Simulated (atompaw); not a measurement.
## Scattering properties, PAW (atompaw) potential for protactinium

atompaw 4.2.0.5 input, output lines left out:

```
Pa 91
LDA-PW scalarrelativistic loggrid 2001 logderivrange -4 5 226
7 7 6 5 0 0
7 0 0.5
7 1 0
6 2 1
5 3 2
0 0 0
c
c
c
c
c
c
v
c
c
c
c
v
v
c
c
c
v
c
v
3
3.00 2.70 3.00 1.88
y
0.95
n
n
y
-0.5
n
y
0.65
n
custom polynom2 7 10 vanderbiltortho besselshape
4 1 troulliermartins
3.00
3.00
2.50
3.00
2.95
3.00
1.30
3.00
```

The phase is arctan(r·u′/u) with u = r·R(r), unwrapped; energies in Ry, scanned from -4 to 5 Ry. A pole is an energy at which the radial function vanishes at the test radius. The pseudo phase is shifted by a multiple of π to meet the all-electron one at the reference energy, and phase errors are pseudo minus all-electron; the curves can meet again beyond the range given. Levels narrower than the energy grid can be missing from the lists of poles.

```json
{"channel": "s", "radius (bohr)": "3.01", "reference energy (Ry)": "-0.89", "poles, all-electron": "-3.99, 1.94", "poles, pseudo": "1.88, 3.31", "unbroken range about the reference energy with phases within 0.05 rad": "-3.8 to 2.5", "phase error 1 Ry above the reference energy (rad)": "-0.001"}
{"channel": "p", "radius (bohr)": "3.01", "reference energy (Ry)": "-0.57", "poles, all-electron": "-2.07, 3.72", "poles, pseudo": "-2.08, 1.42", "unbroken range about the reference energy with phases within 0.05 rad": "below 0.1", "phase error 1 Ry above the reference energy (rad)": "-0.380"}
{"channel": "d", "radius (bohr)": "3.01", "reference energy (Ry)": "-0.81", "poles, all-electron": "0.24", "poles, pseudo": "0.23, 2.40", "unbroken range about the reference energy with phases within 0.05 rad": "below 0.8", "phase error 1 Ry above the reference energy (rad)": "-0.004"}
{"channel": "f", "radius (bohr)": "3.01", "reference energy (Ry)": "-0.87", "poles, all-electron": "-0.73, 3.34", "poles, pseudo": "-0.73, 2.94", "unbroken range about the reference energy with phases within 0.05 rad": "below 3.1", "phase error 1 Ry above the reference energy (rad)": "-0.002"}
```

Note: ghost state, extra bound levels that the all-electron valence spectrum of the same l lacks: s at -56.0 eV. A true bound ghost makes a file unfit for plane-wave use.

Phases in the f channel:

| E (Ry) | all-electron | pseudo |
| --- | --- | --- |
| -4.00 | 1.398 | 1.396 |
| -3.76 | 1.391 | 1.390 |
| -3.52 | 1.385 | 1.383 |
| -3.28 | 1.377 | 1.375 |
| -3.04 | 1.368 | 1.366 |
| -2.80 | 1.358 | 1.356 |
| -2.56 | 1.346 | 1.344 |
| -2.32 | 1.331 | 1.329 |
| -2.08 | 1.313 | 1.310 |
| -1.84 | 1.288 | 1.285 |
| -1.60 | 1.250 | 1.247 |
| -1.36 | 1.181 | 1.177 |
| -1.12 | 0.969 | 0.964 |
| -0.88 | -1.048 | -1.048 |
| -0.64 | -1.660 | -1.662 |
| -0.40 | -1.784 | -1.786 |
| -0.16 | -1.864 | -1.866 |
| 0.08 | -1.945 | -1.947 |
| 0.32 | -2.052 | -2.053 |
| 0.56 | -2.221 | -2.221 |
| 0.80 | -2.531 | -2.532 |
| 1.04 | -3.109 | -3.122 |
| 1.28 | -3.765 | -3.794 |
| 1.52 | -4.153 | -4.184 |
| 1.76 | -4.354 | -4.384 |
| 2.00 | -4.469 | -4.501 |
| 2.24 | -4.544 | -4.577 |
| 2.48 | -4.597 | -4.633 |
| 2.72 | -4.638 | -4.678 |
| 2.96 | -4.670 | -4.716 |
| 3.20 | -4.698 | -4.751 |
| 3.44 | -4.723 | -4.786 |
| 3.68 | -4.746 | -4.823 |
| 3.92 | -4.768 | -4.866 |
| 4.16 | -4.791 | -4.919 |
| 4.40 | -4.816 | -4.992 |
| 4.64 | -4.843 | -5.105 |
| 4.88 | -4.876 | -5.306 |

The atompaw run behind this took 7.4 s of wall time on one thread (processor not recorded).
